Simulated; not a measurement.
The numbers below are computed, except where a source is named.
All-electron atom: Lv in [Rn] 5f13 6d10 7s2 7p5 (a chosen configuration; the ground configuration is not known). Code: a radial shooting solver on a logarithmic mesh with Libxc functionals. Model: scalar-relativistic Kohn-Sham, BLYP, spin-unpolarised, spherical densities, point nucleus.

X-ray form factor f0, the Fourier transform of the density (f0(0) = 116):

sin(theta)/lambda (1/angstrom)  f0 (electrons)
0.05                                   114.256
0.1                                    109.857
0.15                                   104.338
0.2                                     98.709
0.25                                    93.335
0.3                                     88.293
0.4                                     79.220
0.5                                     71.461
0.6                                     64.889
0.8                                     54.495
1                                       46.669
1.25                                    39.385
1.5                                     34.036
2                                       26.264

The run behind this took 0.27 s on one thread (processor not recorded).
